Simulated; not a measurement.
Task: Name a neutral molecule of Br, C, O, Sn and H with HOMO energy (PBE/def2-TZVPP) between -6.65 and -6.35 eV and HOMO energy (B3LYP/def2-TZVPP) between -8.00 and -7.70 eV (PBE0-D4/def2-TZVP geometry).

Result: `C[O][SnH]([OH])[Br]` (-6.55 eV, -7.90 eV); `C[O][SnH2][Br]` (-6.41 eV, -7.72 eV). Other molecules can fit too; these were computed, each in one conformer that needn't be the lowest.

B3LYP here is the variant with VWN-RPA as its local correlation; programs differ in this.

Wall time of a run on species here: PBE0-D4/def2-TZVP vibrational analysis, 2.5 min. It ran on 4 threads of Arm Neoverse V1. Shared host; development build.
